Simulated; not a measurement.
Question: Th53+, 37 electrons, occupied as [Kr] 4d1. Method: scalar-relativistic Kohn-Sham, BLYP, spin-polarised, spherical densities, finite nucleus; open shells are filled with parallel spins first (spin-orbit coupling, left out, can overturn this in heavy ions); Fermi nuclear charge, rms radius 5.7848 fm; computed with a radial shooting solver on a logarithmic mesh with Libxc functionals. Some entries of the table are withheld. Estimate them.

orbital  occ.  eigenvalue (eV)  <1/r> (bohr^-1)  <r> (bohr)
1s up       1        -112773.5            117.9     0.01410
1s down     1        -112773.5            117.9     0.01410
2s up       1        -23232.74            27.81     0.05918
2s down     1        -23231.17            27.81     0.05918
2p up       3        -19922.04            23.51     0.05480
2p down     3        -19920.71            23.51     0.05480
3s up       1        -7847.589            10.41      0.1509
3s down     1        -7846.746            10.41      0.1509
3p up       3        -6915.326            9.203      0.1539
3p down     3        -6914.381            9.204      0.1538
3d up       5        -6104.804            8.559      0.1392
3d down     5        -6103.438            8.559      0.1392
4s up       1        -3691.751            5.022      0.3024
4s down     1        -3687.333            5.022      0.3024
4p up       3        -3347.136            4.559      0.3153
4p down     3        -3342.755            4.559      0.3154
4d up       1        -3025.205            4.257      0.3122
4d down     0        -3020.828            4.257      0.3122
5s up       0        -2138.736            2.895      0.5169
5s down     0        -2136.385            2.892      0.5173
5p up       0              (1)            2.673      0.5414
5p down     0              (2)            2.669      0.5420

Answer: 
(1) 5p up eigenvalue (eV): -1981.860
(2) 5p down eigenvalue (eV): -1979.750

Run time: the calculation behind this needed 0.21 s of wall time on one thread (processor not recorded).
